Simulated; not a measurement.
Cm74+, configuration [Ar] 3d4. Method: scalar-relativistic Kohn-Sham, PBEsol, spin-polarised, spherical densities, finite nucleus; open shells are filled with parallel spins first (spin-orbit coupling, left out, can overturn this in heavy ions); Fermi nuclear charge, rms radius 5.8153 fm; computed with a radial shooting solver on a logarithmic mesh with Libxc functionals.

Normalised radial functions P(r) = r R(r), r in bohr:

```
   r/bohr * 2p down, o 3s down, + 3p down (the largest magnitude, 4.31, reaches the edge; | marks zero, & curves that meet)
 0.001227                             &    o
 0.001523                             +*   o
  0.00189                             +*    o
 0.002346                             |&     o
 0.002911                             |+*    o
 0.003585                             |+*    o
 0.004449                             | +*    o
 0.005521                             | + *   o
 0.006853                             |  +  *o
 0.008505                             |   + o *
  0.01056                             |   o+    *
    0.013                             | o    +     *
  0.01613                           o |        +      *
  0.02002                        o    |         +         *
  0.02484                    o        |          +           *
  0.03083                  o          |          +              *
  0.03827                  o          |         +                *
  0.04712                    o        |      +                  *
  0.05848                          o  |+                     *
  0.07258                       +     |    o            *
  0.09007                +            |           * o
   0.1118           +                 |      *           o
   0.1376          +                  |  *               o
   0.1708              +              |*             o
    0.212                    +        *        o
   0.2631                         +   *   o
   0.3266                            +*o
   0.4053                             &
```

2p down: eigenvalue -25872 eV, 0 radial nodes, <r> = 0.0503 bohr, 90 % of the charge inside 0.0822 bohr. 3s down: eigenvalue -11523.6 eV, 2 radial nodes at r = 0.0145, 0.0633 bohr, <r> = 0.133 bohr, 90 % of the charge inside 0.195 bohr. 3p down: eigenvalue -10271.2 eV, 1 radial node at r = 0.0604 bohr, <r> = 0.136 bohr, 90 % of the charge inside 0.203 bohr.

Time and hardware: the calculation behind this took 0.13 s (wall time) on one thread (processor not recorded).
